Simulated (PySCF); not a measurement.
Ds⁹⁷⁺: ionisation energy

Ds⁹⁷⁺ [Ne] 3s2 3p1 (2P) → Ds⁹⁸⁺ [Ne] 3s2 (1S), as a difference of total energies. Calculation: PySCF 2.14, in an even-tempered Gaussian basis (16 s from 41 bohr⁻², ratio 2.5; 13 p from 54 bohr⁻², ratio 2.5; 4 d from 200 bohr⁻², ratio 2.7; 4 f from 300 bohr⁻², ratio 2.7); the spin-free X2C one-electron Hamiltonian (Gaussian nucleus). Correlated levels: outer shells: 1s2 frozen; virtual orbitals above 40 to 60 times the deepest correlated orbital energy dropped. The calculations carry no spin-orbit coupling.

```json
{"method": "UHF", "ionisation energy (eV)": "16631.8"}
{"method": "LDA", "ionisation energy (eV)": "16631.5"}
{"method": "PBE", "ionisation energy (eV)": "16635.8"}
{"method": "PBE0", "ionisation energy (eV)": "16635.1"}
{"method": "r2SCAN", "ionisation energy (eV)": "16635.5"}
{"method": "revPBE", "ionisation energy (eV)": "16635.6"}
{"method": "TPSS", "ionisation energy (eV)": "16636.7"}
{"method": "MP2 (outer shells)", "ionisation energy (eV)": "16632.8"}
{"method": "SCS-MP2 (outer shells)", "ionisation energy (eV)": "16632.7"}
```

A first-order spin-orbit estimate (lowest level to lowest level, LS coupling) adds 1489.9 eV.

Breit and QED terms and the two-electron picture change are absent.

First order in ζ underestimates the shift of j = l − 1/2 levels at high Z.

For comparison: 18600 ± 400 eV (theoretical estimate listed by NIST; NIST Atomic Spectra Database, ionization energies).
